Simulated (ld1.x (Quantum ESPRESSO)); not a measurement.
# mendelevium (Md): PAW pseudisation with BP86, scalar-relativistic reference atom.

- Element: mendelevium
- Generator: ld1.x (Quantum ESPRESSO) 7.5
- Type: PAW
- Functional: BP86
- Relativity: scalar-relativistic
- Frozen core: [Xe] 4f14 5d10 5f12
- Valence charge: 11
- Reference configuration: 6s2 6p6 6d1 7s1.5 7p0 (charge +0.5)
- Partial waves: 6s (bound): rcut 1.55, rcutus 1.65 bohr; 7s (bound): rcut 1.55, rcutus 1.65 bohr; 6p (bound): rcut 2.65, rcutus 3.05 bohr; 7p (bound, empty): rcut 2.65, rcutus 3.05 bohr; 6d (bound): rcut 2.30, rcutus 2.55 bohr; 6d channel at 2.25 Ry: rcut 2.30, rcutus 2.55 bohr; 6f channel at 0.4 Ry: rcut 1.90, rcutus 2.25 bohr
- Local potential: all-electron potential smoothed inside 2.15 bohr (lloc = -1)
- Core correction: a·sin(br)/r model core, default radius (ld1.x builds one for every PAW set, though the input has nlcc=.false.)
- Augmentation charge: BESSEL, radius 1.70 bohr

All-electron outer shells of the reference configuration (BP86, scalar-relativistic, ld1.x):

```tsv
shell	level (eV)	outermost node (bohr)	outermost maximum (bohr)
6s	-69.81	0.65	1.12
6p	-32.04	0.75	1.36
5f	-13.70	0.36	0.80
7s	-7.88	1.45	2.92
6d	-4.51	0.89	2.11
7p	-3.34	1.90	4.25
```

Task: Does the generator finish with these settings?

Result: Yes, a potential is produced.

Task: Is the overlap operator S = 1 + Σ q|β⟩⟨β| positive definite (Bessel basis up to 400 Ry)?

Result: No: its lowest eigenvalue is -0.494, in the p channel, so the generalised eigenproblem breaks down once the basis is large enough.

Its largest configuration-test error is +35 meV (6s2 6p6 6d0 7s2 7p0). Test run stopped at test 7 of 7 (negative rho), 2 before it not solved. Not counted: 6s2 6p6 6d1 7s1 7p1 (pseudo-atom not self-consistent, printed error +305 meV); 6s2 6p6 6d0 7s0 7p0 (solver errors, printed error -487 eV).

The ghost test of this file was not conclusive. Its overlap operator is not positive definite in a basis up to 400 Ry (lowest eigenvalue s -0.32, p -0.49), so the file is unfit for use: the generalised eigenproblem breaks down once the basis is large enough, and its test numbers describe a broken file.

Timing: the run behind this took 10 s of wall time on one thread (processor not recorded).
